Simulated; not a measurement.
Computed with an electronic-structure code on PBE0-D4/def2-TZVP structures; ΔE is electronic, products minus reactants. CBS: MP2 limit from def2 TZ/QZ plus the TZ coupled-cluster correction, frozen cores. This one scheme is used for every species. Functionals use def2-TZVPP. B3LYP here is the variant with VWN-RPA as its local correlation; programs differ in this. HSE06 is defined as in plane-wave codes. One conformer a species, not always the lowest.

`C[SiH2]SP` + `BNC` → `BN(C)[SiH2]C` + `PS`  (ligand exchange at the Si–S bond)

| level | ΔE (kcal/mol) | difference from CCSD(T)/CBS |
| --- | --- | --- |
| LDA (SPW92) | 7.3 | 1.6 |
| PBE-D4 | 8.2 | 2.5 |
| revPBE-D4 | 7.8 | 2.1 |
| BLYP-D4 | 6.1 | 0.4 |
| r2SCAN-D4 | 6.9 | 1.2 |
| B97M-V | 6.6 | 0.9 |
| PBE0-D4 | 7.7 | 2.0 |
| B3LYP-D4 | 6.0 | 0.3 |
| r2SCANh-D4 | 6.9 | 1.2 |
| r2SCAN0-D4 | 6.8 | 1.1 |
| HSE06-D4 | 7.8 | 2.1 |
| BHLYP-D4 | 5.6 | -0.1 |
| ωB97X-V | 5.7 | 0.0 |
| ωB97M-V | 5.7 | 0.0 |
| PBE-QIDH | 6.8 | 1.1 |
| PBE | 8.3 | 2.6 |
| revPBE | 8.7 | 3.0 |
| BLYP | 6.4 | 0.7 |
| r2SCAN | 7.1 | 1.4 |
| PBE0 | 7.9 | 2.2 |
| B3LYP | 6.1 | 0.4 |
| r2SCANh | 7.0 | 1.3 |
| r2SCAN0 | 6.9 | 1.2 |
| HSE06 | 7.9 | 2.2 |
| BHLYP | 5.3 | -0.4 |
| CAM-B3LYP | 5.1 | -0.6 |
| LC-ωPBE | 6.8 | 1.1 |
| RPA@PBE/def2-TZVPP | 3.7 | -2.0 |
| MP2/def2-SVP | 5.8 | 0.1 |
| CCSD/def2-SVP | 5.2 | -0.5 |
| CCSD(T)/def2-SVP | 5.3 | -0.4 |
| HF/def2-TZVPP | 4.6 | -1.1 |
| SCS-MP2/def2-TZVPP | 4.8 | -0.9 |
| CCSD/def2-TZVPP | 4.6 | -1.1 |
| CCSD(T)/def2-TZVPP | 4.9 | -0.8 |
| HF/def2-QZVPP | 4.4 | -1.3 |
| MP2/def2-QZVPP | 5.9 | 0.2 |
| SCS-MP2/def2-QZVPP | 5.2 | -0.5 |
| HF/CBS(def2) | 4.3 | -1.4 |
| MP2/CBS(def2) | 6.4 | 0.7 |
| CCSD(T)/CBS | 5.7 | 0 |

Largest T1 diagnostic among the species: 0.012.

From BLYP to BHLYP (50 % exact exchange), in def2-TZVPP and without D4, ΔE moves by −1.1 kcal/mol. Leaving LDA and LC-ωPBE aside and taking each functional with its dispersion term where it has one, the values, not all of them listed here, spread over 3.2 kcal/mol, from CAM-B3LYP-D4 to PBE-D4. LDA lies −1.1 kcal/mol from PBE without D4.

CCSD(T)/CBS has its own doubt, a few kJ/mol and more with outer-core shells, so smaller differences from it don't rank the levels.

Wall times of runs on species here (5 to 15 atoms): revPBE-D4/def2-TZVPP single point (4 runs), 0.75 to 2.2 s each; LC-wPBE/def2-TZVPP single point (4 runs), 0.85 to 2.8 s each; B3LYP-D4/def2-TZVPP single point (4 runs), 1.1 to 6 s each; r2SCANh-D4/def2-TZVPP single point (4 runs), 1.5 to 5.5 s each; PBE0-D4/def2-TZVP relaxation (4 runs), 4.7 to 22 s each; PBE0-D4/def2-TZVP vibrational analysis (4 runs), 20 s to 3.4 min each. They ran on 2 to 4 threads of Arm Neoverse V1 or Arm Neoverse V2. The hosts were shared with other jobs. The program was a development build.
